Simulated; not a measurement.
All-electron atom: neutral gadolinium in [Xe] 4f7 5d1 6s1 7s1 (not the ground configuration). All-electron calculation, non-relativistic Kohn-Sham, LDA (Slater exchange, Perdew-Wang correlation), spin-polarised, spherical densities, point nucleus; open shells are filled with parallel spins first (spin-orbit coupling, left out, can overturn this in heavy ions); relativity is left out, which matters for an element this heavy. Program: a radial shooting solver on a logarithmic mesh with Libxc functionals.

Normalised radial functions P(r) = r R(r), r in bohr:

r	4f up	4f down	5d down
0.004971	0.0000	0.0000	0.0001
0.00588	0.0000	0.0000	0.0002
0.006956	0.0000	0.0000	0.0003
0.008228	0.0000	0.0000	0.0006
0.009733	0.0000	0.0000	0.0009
0.01142	0.0000	0.0000	0.0014
0.01351	0.0001	0.0001	0.0022
0.01598	0.0002	0.0002	0.0034
0.01891	0.0003	0.0003	0.0054
0.02237	0.0006	0.0006	0.0083
0.02646	0.0011	0.0010	0.0126
0.0313	0.0019	0.0019	0.0189
0.03702	0.0035	0.0034	0.0278
0.0438	0.0062	0.0061	0.0401
0.05181	0.0109	0.0107	0.0565
0.06129	0.0188	0.0184	0.0773
0.0725	0.0316	0.0310	0.1022
0.08576	0.0521	0.0511	0.1296
0.1014	0.0836	0.0820	0.1563
0.12	0.1303	0.1278	0.1768
0.142	0.1968	0.1930	0.1839
0.1679	0.2869	0.2813	0.1695
0.1986	0.4024	0.3945	0.1271
0.235	0.5411	0.5302	0.0547
0.278	0.6952	0.6807	-0.0416
0.3288	0.8499	0.8315	-0.1459
0.389	0.9852	0.9634	-0.2344
0.4601	1.0798	1.0562	-0.2809
0.5443	1.1176	1.0945	-0.2654
0.6439	1.0930	1.0730	-0.1817
0.7617	1.0120	0.9977	-0.0398
0.901	0.8882	0.8821	0.1371
1.066	0.7391	0.7432	0.3201
1.261	0.5828	0.5973	0.4808
1.492	0.4347	0.4577	0.5976
1.764	0.3059	0.3335	0.6582
2.087	0.2024	0.2303	0.6608
2.449	0.1283	0.1532	0.6162
2.897	0.0739	0.0936	0.5334
3.427	0.0390	0.0531	0.4304
4.054	0.0185	0.0276	0.3228
4.796	0.0077	0.0129	0.2230
5.673	0.0028	0.0053	0.1406
6.711	0.0008	0.0019	0.0802
7.939	0.0002	0.0006	0.0410
9.391	0.0000	0.0001	0.0184
11.11	0.0000	0.0000	0.0070
13.14	0.0000	0.0000	0.0022
15.55	0.0000	0.0000	0.0005
18.39	0.0000	0.0000	0.0001
21.75	0.0000	0.0000	0.0000
25.73	0.0000	0.0000	0.0000
30.44	0.0000	0.0000	0.0000

4f up: eigenvalue -18.224 eV, 0 radial nodes, <r> = 0.815 bohr, 90 % of the charge inside 1.37 bohr. 4f down (empty): eigenvalue -12.720 eV, 0 radial nodes, <r> = 0.848 bohr, 90 % of the charge inside 1.45 bohr. 5d down (empty): eigenvalue -5.140 eV, 2 radial nodes at r = 0.259, 0.793 bohr, <r> = 2.57 bohr, 90 % of the charge inside 4.07 bohr.

Run time: the run behind this needed 0.21 s (wall time) on one thread of AMD EPYC 7R43. The host was shared, so the time is rough.
